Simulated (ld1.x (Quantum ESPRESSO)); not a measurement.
## Logarithmic derivatives: Fm, RRKJ

| Quantity | Value |
| --- | --- |
| Element | fermium |
| Generator | ld1.x (Quantum ESPRESSO) 7.5 |
| Type | norm-conserving RRKJ (Kleinman–Bylander form) |
| Functional | LDA (PZ) |
| Relativity | scalar-relativistic |
| Frozen core | [Xe] 4f14 5d10 |
| Valence charge | 22 |
| Reference configuration | 5f12 6s2 6p6 6d0 7s1 7p0 (charge +1) |
| Partial waves | 6s (bound): rc 1.75 bohr; 6d (bound, empty): rc 2.40 bohr; 5f (bound): rc 0.85 bohr; 6p (bound): rc 2.10 bohr |
| Local potential | the p channel |
| Core correction | a·sin(br)/r model core, default radius (core density twice the valence density) |

Occupied shells without a wave of their own: 7s. They enter only through the test configuration that unscreens the potential, and ld1.x also counts them in the model core charge.

The phase is arctan(r·u′/u) with u = r·R(r), unwrapped; energies in Ry, scanned from -7 to 5 Ry. A pole is an energy at which the radial function vanishes at the test radius. The pseudo phase is shifted by a multiple of π to meet the all-electron one at the reference energy, and phase errors are pseudo minus all-electron; the curves can meet again beyond the range given. Levels narrower than the energy grid can be missing from the lists of poles.

```
channel  radius (bohr)  reference energy (Ry)  poles, all-electron  poles, pseudo  unbroken range about the reference energy with phases within 0.05 rad  phase error 1 Ry above the reference energy (rad)
      s           2.59                  -4.95          -4.87, 3.22    -4.87, 1.45                                                             below -1.6                                             -0.002
      p           2.59                  -2.36                -1.96    -1.97, 4.64                                                              below 0.3                                             -0.004
      d           2.59                  -0.48                 1.11           1.09                                                              below 3.3                                             -0.002
      f           2.59                  -0.88          -0.78, 4.92          -0.79                                                        the whole range                                             -0.001
```

The potential misses its own reference levels by up to 0.9 eV. ld1.x takes every shell without a wave as core, so the model core holds the 7s electrons as well and exchange and correlation see them twice. This cancels in the reference configuration, but the file is broken for other ones, and its errors say nothing about a proper core correction.

Phases in the f channel:

```tsv
E (Ry)	all-electron	pseudo
-7.00	1.428	1.427
-6.74	1.425	1.425
-6.48	1.422	1.422
-6.22	1.419	1.419
-5.96	1.416	1.416
-5.70	1.413	1.413
-5.44	1.409	1.409
-5.18	1.405	1.405
-4.92	1.401	1.401
-4.66	1.397	1.397
-4.40	1.392	1.392
-4.14	1.387	1.387
-3.88	1.381	1.381
-3.62	1.375	1.374
-3.36	1.367	1.367
-3.10	1.359	1.359
-2.84	1.350	1.349
-2.58	1.339	1.339
-2.32	1.326	1.325
-2.06	1.309	1.309
-1.80	1.287	1.286
-1.54	1.252	1.251
-1.28	1.178	1.177
-1.02	0.738	0.736
-0.76	-1.609	-1.609
-0.50	-1.772	-1.773
-0.24	-1.836	-1.837
0.02	-1.886	-1.887
0.28	-1.937	-1.938
0.54	-1.998	-2.000
0.80	-2.080	-2.081
1.06	-2.197	-2.198
1.32	-2.381	-2.380
1.58	-2.688	-2.679
1.84	-3.161	-3.138
2.10	-3.672	-3.640
2.36	-4.030	-4.001
2.62	-4.245	-4.221
2.88	-4.378	-4.358
3.14	-4.467	-4.449
3.40	-4.530	-4.513
3.66	-4.577	-4.561
3.92	-4.615	-4.598
4.18	-4.646	-4.629
4.44	-4.672	-4.655
4.70	-4.695	-4.677
4.96	-4.716	-4.696
```

Timing: the calculation behind this took 2.8 s of wall time on one thread (processor not recorded).
